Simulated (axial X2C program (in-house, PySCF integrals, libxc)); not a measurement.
Which molecule has these constants?

Calculated with an in-house all-electron X2C program for linear molecules (integrals from PySCF), spin-free (one-electron X2C) or two-component (2c: spin–orbit coupling with atomic mean-field Coulomb and Gaunt terms, which also bring small scalar terms), in Dyall basis sets with cores contracted in-house; open shells are unrestricted.

A two-component PBE0 calculation in a Dyall 3-zeta basis gave Re = 2.813 Å, ωe = 228.9 cm⁻¹, De = 2.24 eV, dipole magnitude 8.27 D, Ω = 0.

Which molecule is it?
A. NaI
B. NaF
C. NaAt
D. NaCl

C. The others have NaI 2.716 Å and 257.2 cm⁻¹ (Ω = 0); NaF 1.930 Å and 531.5 cm⁻¹ (Ω = 0); NaCl 2.364 Å and 362.0 cm⁻¹ (Ω = 0).

Each entry is the lowest single determinant of a limited PBE0 search at one distance. De goes to single-determinant-based atoms at the same level (for ions the charge split of lowest energy) and is withheld (n/a) where an atom does not fit its ground term or J level. Main or longest-lived isotopes. Some light 2c atoms are not at their ground J level, so De misses part of their lowering (0.04 eV or less). The functionals have no current term, which raises determinants with orbital currents.

Time and hardware: 4 timed runs behind this (inputs of 2 atoms) needed 1.4 to 8 s of wall time each, on one thread of various Arm Neoverse and Intel Xeon processors. The hosts were shared with other jobs, which can slow a run.
